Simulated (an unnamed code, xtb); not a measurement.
**Two isomers of C2H3F2I**

We compare X, `CC(F)(F)I`, a singlet, with Y, `FC(F)CI`, a singlet. Both are isolated molecules in the gas phase, relaxed with PBE0-D3(BJ)/def2-SVP; the shapes shown needn't be the lowest conformers.

X (Å):

```xyz
8

C    -0.4881    0.7233    0.4825
C    -0.5482   -0.7748    0.4853
F    -1.3487   -1.2267   -0.4833
F    -1.0189   -1.2358    1.6469
I     1.4401   -1.6636    0.1737
H    -1.5114    1.0975    0.6426
H    -0.1123    1.0878   -0.4810
H     0.1620    1.0802    1.2902
```

Y (Å):

```xyz
8

C    -0.2005    1.1649    0.0710
C    -1.4169    1.0949   -0.8142
F    -0.5460    1.3017    1.3645
F     0.5547    0.0575   -0.0498
I    -2.7026   -0.5604   -0.3583
H     0.4198    2.0373   -0.2137
H    -2.0172    2.0057   -0.6990
H    -1.1120    0.9825   -1.8619
```

**Question.** Estimate which is lower in electronic energy at CCSD(T)/def2-SVP + ΔMP2/def2-TZVPP, and by roughly how much.

**Answer.** Too close to call at this level: CCSD(T)/def2-SVP + ΔMP2/def2-TZVPP gives E(Y) − E(X) = −0.03 kcal/mol.

Level by level:

```tsv
level	geometry	E(Y) − E(X) (kcal/mol)	departure from the last row (kcal/mol)	job, with rough time for the two
GFN2-xTB	GFN2-xTB	+3.83	+3.86	optimisation
HF/STO-3G	GFN2-xTB	+4.72	+4.75	single point, 3.2 s
r2SCAN-D4/def2-SVP	GFN2-xTB	+3.10	+3.13	single point, 9.9 s
PBE0-D3(BJ)/def2-SVP	PBE0-D3(BJ)/def2-SVP	+1.38	+1.41	optimisation, 1.7 min
HF/def2-SVP	PBE0-D3(BJ)/def2-SVP	−3.52	−3.49	part of the CCSD(T) run
MP2/def2-SVP	PBE0-D3(BJ)/def2-SVP	+0.53	+0.56	part of the CCSD(T) run
CCSD(T)/def2-SVP	PBE0-D3(BJ)/def2-SVP	+0.24	+0.27	single point
CCSD(T)/def2-SVP + ΔMP2/def2-TZVPP	PBE0-D3(BJ)/def2-SVP	−0.03		single point, 2 min
```

As drawn, both hold the same kinds of bond in the same numbers. Structure X has 1 methyl group, Y 0.

The largest departure from CCSD(T)/def2-SVP + ΔMP2/def2-TZVPP is that of HF/STO-3G, 4.75 kcal/mol. The last row adds to CCSD(T) the change of the MP2 difference between the two basis sets, here −0.27 kcal/mol.

With harmonic frequencies from PBE0-D3(BJ)/def2-SVP (ideal gas, rigid rotor, one conformer each, 400 K, 1 atm): on the last row, ΔE + ΔZPE = +0.83, ΔH = +0.57, ΔG = +0.42 kcal/mol.

The correlated steps freeze 8 core orbitals; the filled d shell of I is correlated, in a basis made for valence electrons. Atoms past krypton carry core potentials in the def2 sets, other sets are all-electron and non-relativistic, and no spin–orbit term is included. Programs: unnamed code, xtb 6.7.1; the last row on 1 thread of Intel(R) Xeon(R) Processor @ 2.50GHz (Skylake/Cascade Lake) on a shared host.

Wall-clock times with 8 atoms in the input: unnamed code (12 runs), 1.6 s to 6.2 min each. They ran on one thread of Intel Xeon at 2.5 GHz (Skylake/Cascade Lake). The times give a sense of scale. The machines were shared, and the unnamed code was a development build.
